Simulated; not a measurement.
Values are calculated unless marked as measured or tabulated.
Q: Ionisation of Cf, [Rn] 5f10 7s2, to Cf+, [Rn] 5f10 7s1, under several functionals. Scalar-relativistic Kohn-Sham, spin-polarised, spherical densities, finite nucleus; open shells are filled with parallel spins first (spin-orbit coupling, left out, can overturn this in heavy ions); a radial shooting solver on a logarithmic mesh with Libxc functionals. Known Delta-SCF values: revPBE 6.155 eV. What does RPBE give, and what is its highest occupied eigenvalue?

A: 6.182 eV by Delta-SCF; the 5f eigenvalue is -2.811 eV. NIST: 6.282 eV (measured).

Run times: 18 timed runs behind this took 0.35 to 0.4 s of wall time each (median 0.38 s), on one thread (processor not recorded).
